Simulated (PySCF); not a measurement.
Level dependence for `[O+]#[C-]->[Mo](<-[C-]#[O+])(<-[C-]#[O+])(<-[C-]#[O+])(<-[C-]#[O+])<-[C-]#[O+]`, C6MoO6

Geometry:
```csv
atom,x (Å),y (Å),z (Å)
Mo1,0.002,0.001,0.002
C2,-0.014,0.001,1.982
O3,-0.033,0.006,3.116
C4,0.008,0.010,-1.978
O5,0.007,0.023,-3.112
C6,1.982,0.003,0.003
O7,3.117,-0.003,-0.007
C8,-1.977,-0.014,-0.012
O9,-3.112,-0.028,-0.024
C10,-0.006,1.980,0.007
O11,-0.011,3.115,0.013
C12,0.014,-1.979,0.003
O13,0.025,-3.114,0.008
```

Two-component X2C with spin–orbit coupling, PySCF, GFN2-xTB geometry. At PBE0/pcSseg-1 (x2c-TZVPall-2c with free s on Mo), spin–orbit X2C, in dichloromethane: σ(Mo, atom 1), ppm = 2166; σ(C2), ppm = -22.8.

How do these values move with PBE0/pcSseg-1 (x2c-TZVPall-2c with free s on Mo), spin–orbit X2C, in water; PBE0/pcSseg-1 (x2c-TZVPall-2c with free s on Mo), spin–orbit X2C?

Results:


```csv
level,"σ(Mo, atom 1), ppm","σ(C2), ppm",basis functions
"PBE0/pcSseg-1 (x2c-TZVPall-2c with free s on Mo), spin–orbit X2C, in water",2163,-23.0,293
"PBE0/pcSseg-1 (x2c-TZVPall-2c with free s on Mo), spin–orbit X2C",2179,-21.6,293
```

σ(Mo, atom 1), ppm: from 2163 (PBE0/pcSseg-1 (x2c-TZVPall-2c with free s on Mo), spin–orbit X2C, in water) to 2179 (PBE0/pcSseg-1 (x2c-TZVPall-2c with free s on Mo), spin–orbit X2C). σ(C2), ppm: from -23.0 (PBE0/pcSseg-1 (x2c-TZVPall-2c with free s on Mo), spin–orbit X2C, in water) to -21.6 (PBE0/pcSseg-1 (x2c-TZVPall-2c with free s on Mo), spin–orbit X2C).

Cost: 3 timed runs behind this (inputs of 13 atoms) took 15 to 18 min of wall time each, on one thread of Arm Neoverse N1. The hosts were shared with other jobs, which can slow a run.
